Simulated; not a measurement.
A set of 12 reactions (ligand exchange), with CCSD(T)/CBS values in kJ/mol:

```tsv
reaction	ΔE
`[SiH3]C1N=[C]1[ZnH]` + `OCF` → `FC[O][ZnH]` + `[SiH3]C1C=N1`	-39.8
`Cl[SiH2][CH2][GaH2]` + `N[Si](Cl)(Cl)Cl` → `Cl[SiH2]N[Si](Cl)(Cl)Cl` + `[CH3][GaH2]`	-36.6
`O[SiH](O)S` + `N[SiH](O)Cl` → `O[SiH](O)N[SiH](O)Cl` + H₂S	-22.8
`[OH][Ge]([Cl])([Cl])[Cl]` + `CC(C)N` → `CC(C)[NH][Ge]([Cl])([Cl])[Cl]` + H₂O	1.6
`CO[SiH](C)F` + `BO` → `BO[SiH](C)F` + CH₃OH	10.0
`C[CH](C)[Ge][F]` + NH₃ → `C[CH](C)[Ge][NH2]` + H–F	35.5
`S=C=[N][GeH3]` + `OCS` → `OC[S][GeH3]` + `N=C=S`	0.3
`C[SiH](F)B[SiH3]` + `OCF` → `FCOB[SiH3]` + `C[SiH2]F`	-145.8
`[GeH3][CH]1BOB1` + `OC(O)F` → `OC(F)[O][GeH3]` + `B1CBO1`	-20.8
`BOB(N)Cl` + `N=C=N` → `BN=C=N` + `NB(O)Cl`	5.6
`B[CH](C)[GeH3]` + `CC(C)N` → `BNC(C)C` + `C[CH2][GeH3]`	-133.0
`CC[Si]S` + H–F → `CC[Si]F` + H₂S	-52.1
```

Isolated molecules relaxed with PBE0-D4/def2-TZVP; ΔE leaves out vibrations. CCSD(T)/CBS is the MP2 limit (def2-TZVPP, def2-QZVPP) plus CCSD(T) − MP2 in def2-TZVPP, frozen cores. This one scheme is used for every species. Functionals use def2-TZVPP. B3LYP here is the variant with VWN-RPA as its local correlation; programs differ in this. For Ga, Ge outer-core shells are correlated without core-valence functions, which leaves a few kJ/mol of doubt a bond. Scalar relativity is left out up to krypton. Each species was taken in one conformer, which may not be the lowest. Close contacts that the SMILES don't draw, and that count in the energies: Ga···Cl 2.78 Å in `Cl[SiH2][CH2][GaH2]`.

(1) Give the mean, mean absolute and largest difference (level minus CCSD(T)/CBS, kJ/mol) for: PBE-D4, r2SCAN-D4, PBE0-D4, B3LYP-D4, ωB97X-V, PBE, r2SCAN, PBE0, B3LYP, SCS-MP2/def2-TZVPP, CCSD/def2-TZVPP, HF/def2-QZVPP, MP2/def2-QZVPP, HF/CBS(def2). (Best estimate.)

The largest T1 diagnostic in the set is 0.019, for `N=C=S` (customary mark 0.02).

CCSD(T)/CBS is a level of theory with its own doubt, and the functionals carry their triple-zeta basis error, so these figures describe this set and don't rank the functionals.

Answers

(1) The calculation gave: 
```json
{"level": "PBE-D4", "mean": "2.8", "mean absolute": "7.6", "largest": "-17.3"}
{"level": "r2SCAN-D4", "mean": "0.4", "mean absolute": "5.0", "largest": "11.3"}
{"level": "PBE0-D4", "mean": "2.6", "mean absolute": "5.7", "largest": "-9.4"}
{"level": "B3LYP-D4", "mean": "-1.9", "mean absolute": "5.3", "largest": "10.6"}
{"level": "ωB97X-V", "mean": "0.2", "mean absolute": "4.6", "largest": "13.8"}
{"level": "PBE", "mean": "3.8", "mean absolute": "8.9", "largest": "16.1"}
{"level": "r2SCAN", "mean": "0.9", "mean absolute": "5.8", "largest": "15.1"}
{"level": "PBE0", "mean": "3.6", "mean absolute": "6.7", "largest": "14.2"}
{"level": "B3LYP", "mean": "-0.3", "mean absolute": "8.4", "largest": "20.5"}
{"level": "SCS-MP2/def2-TZVPP", "mean": "-0.6", "mean absolute": "4.4", "largest": "11.1"}
{"level": "CCSD/def2-TZVPP", "mean": "0.0", "mean absolute": "3.8", "largest": "9.3"}
{"level": "HF/def2-QZVPP", "mean": "-1.5", "mean absolute": "14.9", "largest": "28.6"}
{"level": "MP2/def2-QZVPP", "mean": "-0.3", "mean absolute": "2.8", "largest": "-6.9"}
{"level": "HF/CBS(def2)", "mean": "-1.6", "mean absolute": "15.0", "largest": "28.9"}
```

Wall-clock times of runs on species here (2 to 16 atoms): PBE-D4/def2-TZVPP single point (44 runs), 0.2 to 9 s each on 2 to 8 threads, plus one NVIDIA H100 GPU for 3 of the runs; B3LYP-D4/def2-TZVPP single point (44 runs), 0.25 to 13 s each on 2 to 8 threads, plus one NVIDIA H100 GPU for 3 of the runs; wB97X-V/def2-TZVPP single point (44 runs), 0.4 to 19 s each on 2 to 8 threads, plus one NVIDIA H100 GPU for 3 of the runs; MP2/def2-QZVPP single point (31 runs), 4.3 to 39 s each on 2 to 8 threads, plus one NVIDIA H100 GPU for 3 of the runs; CCSD(T)/def2-QZVPP single point (11 runs), 0.75 to 87 s each on 2 to 4 threads, plus one NVIDIA H100 GPU for 4 of the runs; PBE0-D4/def2-TZVP vibrational analysis (35 runs), 0.8 s to 6.8 min each on 2 to 8 threads, plus one NVIDIA H100 GPU for one of the runs. They ran on various AMD EPYC, Arm Neoverse and Intel Xeon processors (where recorded). Some hosts and some GPUs were shared, and the program was a development build.
